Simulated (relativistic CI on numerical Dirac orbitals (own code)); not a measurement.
## Ts LXXXIX: sensitivity of the levels to the model

Base calculation: Dirac-Coulomb-Breit CI, separate exchange-only KLI orbitals for each configuration, model QED (radiative potential, 1s self-energy scaled to tabulated hydrogen-like ionisation energies up to Z = 110 and extrapolated), unscaled Slater integrals.

Configurations in the expansion (outside the closed core [Ar]): 3d10.4s, 3d10.4p, 3d10.4d, 3d10.4f, 3d10.5s, 3d10.5p, 3d9.4s2, 3d10.5d, 3d9.4p2, 3d8.4s.4p2, 3d10.5f, 3d10.5g, 3d9.4s.4p, 3d9.4p.4d, 3d10.6s, 3d8.4s.4d2, 3d9.4p.4f, 3d10.6p, 3d8.4s.4f2, 3d10.6d, 3d9.4d2, 3d10.6f, 3d9.4s.4d, 3d9.4d.4f, 3d10.7s, 3d9.4s.4f, 3d9.4f2, 3d8.4s2.4p, 3d10.8s, 3d8.4s2.4d, 3d9.4s.5s, 3d8.4s2.4f, 3d9.4s.5p, 3d8.4s.4p.4d, 3d9.4s.5d, 3d8.4s.4p.4f. Levels of other configurations are missing.

Variants: (1) QED terms removed; (2) configuration mixing switched off. Shifts of the energy above 3d10.4s 2S_1/2, in eV, for the lowest level and the first level of each name with at least 55 % of one term (blank where a level changes its place among those of its configuration and J or its character, or is not in the variant):

```csv
Level,Base,Δ(1),Δ(2)
3d10.4s 2S_1/2,0.00,0.00,0.00
3d10.4p 2P°_1/2,219.35,+6.84,-2.05
3d10.4p 2P°_3/2,1499.95,+7.20,-2.67
3d10.4d 2D_3/2,1805.17,+9.81,-2.70
3d10.4d 2D_5/2,2023.53,+9.46,-2.91
3d10.4f 2F°_5/2,2328.46,+10.07,-3.09
3d10.4f 2F°_7/2,2399.61,+9.85,-3.19
3d10.5s 2S_1/2,3755.68,+5.16,-3.47
3d10.5p 2P°_1/2,3861.86,+8.36,-3.61
3d9.4s2 2D_5/2,4167.13,-9.62,+0.47
3d10.5p 2P°_3/2,4472.21,+8.46,-3.41
3d10.5d 2D_3/2,4620.84,+9.73,-3.44
3d10.5d 2D_5/2,4729.31,+9.57,-3.51
3d9.4s2 2D_3/2,4746.97,-10.62,+0.33
3d10.5f 2F°_5/2,4866.89,+9.88,-3.60
3d10.5f 2F°_7/2,4905.82,+9.77,-3.59
3d9.4s.4p 4F°_3/2,4937.43,-3.82,-2.90
3d10.5g 2G_7/2,4981.85,+9.78,-3.41
3d10.5g 2G_9/2,5000.38,+9.72,-3.42
3d10.6s 2S_1/2,5628.75,+7.24,-3.39
3d9.4s.4p 4F°_9/2,5643.17,-2.46,-2.97
3d9.4s.4p 4D°_7/2,5653.29,-2.45,-3.03
```

At this charge energies of transitions that change n are usually good to better than 1 %, and those within a shell (Δn = 0) to a few per cent.

Ionisation energy from the two ground configurations alone: base 9336.86 eV; QED terms removed 9346.74 eV.

LS names give the leading component of a level, which can be under half, so a name can repeat, a term be missing and a line seem to break the LS rules.

Time and hardware: 3 timed runs behind this needed 2.5 to 4 s of wall time each, on one thread (processor not recorded).
